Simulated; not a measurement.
Cost and result for the atomization energy of CH$_{6}$AsBOSi, SMILES `BC1O[AsH][SiH2]1` (11 atoms, 11 bonds).

```xyz
11

B     0.7082    0.7463    1.1365
C     0.1211    0.9656   -0.2295
O    -1.2648    1.1685   -0.4683
As   -1.9615   -0.3948   -1.1063
Si    0.3026   -0.9684   -0.6380
H     1.9057    0.6933    1.2019
H     0.0294    0.4888    2.0870
H     0.7333    1.4589   -0.9927
H    -2.3668   -0.9830    0.2552
H     1.2520   -1.2717   -1.7373
H     0.5409   -1.9036    0.4916
```

The species carries charge 0 and has multiplicity 1. Correlated methods include outer-core shells of As, which these sets cover unevenly. Scalar relativity is left out up to krypton. All single points use the PBE0-D4/def2-TZVP geometry. Program: an electronic-structure code. All runs use 4 threads of an INTEL XEON PLATINUM 8581C on a shared host. Times are those of one run each, without the atoms' runs, and a repeat can differ threefold. Electronic energies, without spin–orbit coupling; frozen cores. CCSD(T)/CBS adds CCSD(T) − MP2 in def2-TZVPP to the MP2 limit, and its time is that of the two runs behind it. T1 = 0.014. With those shells the extrapolation isn't a true limit. B3LYP takes the VWN-RPA correlation (the form of Gaussian; ORCA's B3LYP/G).

CCSD(T)/CBS is a level of theory with its own doubt, some kJ/mol a heavy atom from the limit and from the frozen cores, so smaller differences don't rank the functionals.

```csv
level,functions,wall time,atomization (kcal/mol),difference from CCSD(T)/CBS,per bond
PBE-D4/def2-TZVPP (with forces),267,1.9 s,890.1,23.0,2.1
PBE0-D4/def2-TZVPP,267,2.5 s,871.7,4.6,0.4
r2SCAN-D4/def2-TZVPP (with forces),267,3.2 s,876.4,9.3,0.8
B3LYP-D4/def2-TZVPP (with forces),267,4 s,872.8,5.7,0.5
B2PLYP/def2-TZVPP,267,4.5 s,858.7,-8.4,-0.8
ωB97X-V/def2-TZVPP,267,6 s,878.5,11.4,1.0
ωB97M-V/def2-TZVPP (with forces),267,9 s,873.5,6.4,0.6
MP2/def2-QZVPP,510,28 s,867.8,0.7,0.1
CCSD(T)/def2-TZVPP,267,2.1 min,842.9,-24.2,-2.2
CCSD(T)/CBS(def2),–,2.5 min,867.1,0.0,0.0
```

In def2-TZVPP, CCSD(T) changes the Hartree–Fock value by +235.7 kcal/mol (the triples alone add +16.0 kcal/mol) and MP2 changes it by +246.3 kcal/mol; breaking electron pairs costs correlation energy, which Hartree–Fock lacks. The D4 term adds +11.6 kcal/mol with B3LYP and +6.0 kcal/mol with PBE0; it sums over pairs of atoms, weighted by their polarisabilities, and B3LYP, whose exchange is more repulsive, gets the larger term. From PBE to PBE0 (25 % exact exchange), in def2-TZVPP and without D4, the atomization energy moves by −17.3 kcal/mol: exact exchange takes away binding that semilocal exchange gives to molecules.

Hardware for the timed runs behind this: 2 to 4 threads of Intel Xeon Platinum 8581C (where recorded). Some machines were shared with other jobs. The program was a development build.
